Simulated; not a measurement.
Values are calculated unless marked as measured or tabulated.
Coulomb parameter of the 5f shell of the neptunium ion Np+ in the model configuration [Rn] 5f2.5 6d1 7s1 7p1.5, as a second difference U = [E(n + 0.5) + E(n - 0.5) - 2 E(n)] / (0.5)^2 with all orbitals relaxed. "Bare": the charge of the atom changes with n. "Screened": the 7p shell takes up the change at fixed total charge, which measures U(5f,5f) + U(7p,7p) - 2 U(5f,7p). Level of theory: Dirac Kohn-Sham, PBE, spin-unpolarised, spherical densities, finite nucleus; open shells are shared between the two j in proportion to 2j + 1; Fermi nuclear charge, rms radius 5.7436 fm (a radial shooting solver on a logarithmic mesh with Libxc functionals).

case                      configuration  E - E(n) (eV)
start          [Rn] 5f2.5 6d1 7s1 7p1.5          0.000
bare +0.5        [Rn] 5f3 6d1 7s1 7p1.5         -8.293
bare -0.5        [Rn] 5f2 6d1 7s1 7p1.5         11.387
screened +0.5      [Rn] 5f3 6d1 7s1 7p1         -5.425
screened -0.5      [Rn] 5f2 6d1 7s1 7p2          6.764

U(bare) = 12.377 eV, U(screened by 7p) = 5.355 eV.

Run times: 5 timed runs behind this needed 0.24 to 0.29 s of wall time each (median 0.26 s), on one thread of Intel Xeon Platinum 8488C. The hosts were shared with other jobs.
